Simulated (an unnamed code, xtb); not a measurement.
One start relaxed at several levels (xtb for GFN2-xTB, else the unnamed code in def2-TZVPD; the unnamed code runs restricted): C2H4FSi (charge -1), drawn as C/[C-]=[SiH]/F.

```xyz
8

Si     0.0542     1.0549    -1.0701
C      0.8179    -0.0260    -0.0426
C      0.0362    -0.8877     0.8936
F      0.9671     2.0131    -2.1148
H     -1.4120     1.1680    -1.0608
H      0.7372    -1.5214     1.4747
H     -0.6539    -1.5442     0.3226
H     -0.5466    -0.2567     1.5975
```
Charge -1, spin multiplicity 1.

Bonds are judged by distance (1.2 times the sum of covalent radii, 1.32 for bridging hydrogen, 1.5 where pieces are held stiffly; atoms across a flat four-ring of two O, N, S or halogen bridges, and doubly bridged s-block atoms, are not joined).

| level | first stationary point | lowering from it (kcal/mol) | final structure | point group | C–C bonds (Å) | C–Si bonds (Å) | F–Si bonds (Å) | lowest mode (cm⁻¹) | rough cost (core-s, shared machine) |
|---|---|---|---|---|---|---|---|---|---|
| GFN2-xTB | minimum | 0.0 | same bonds | Cs | 1.525 | 1.720 | 1.694 | 35 | - |
| B3LYP (VWN5)-D3(BJ) | minimum | 0.0 | … | Cs | … | … | … | 70 | 400 |

Q: Estimate the withheld B3LYP (VWN5)-D3(BJ) entries.

A: 
- B3LYP (VWN5)-D3(BJ), final structure: same bonds, stereoisomer C/[C-]=[SiH]\F
- B3LYP (VWN5)-D3(BJ), C–C bonds (Å): 1.490
- B3LYP (VWN5)-D3(BJ), C–Si bonds (Å): 1.658
- B3LYP (VWN5)-D3(BJ), F–Si bonds (Å): 1.680

B3LYP (VWN5)-D3(BJ): Another start of this set ends 39.6 kcal/mol lower at this level (C/C=[Si-]\F; Cs).
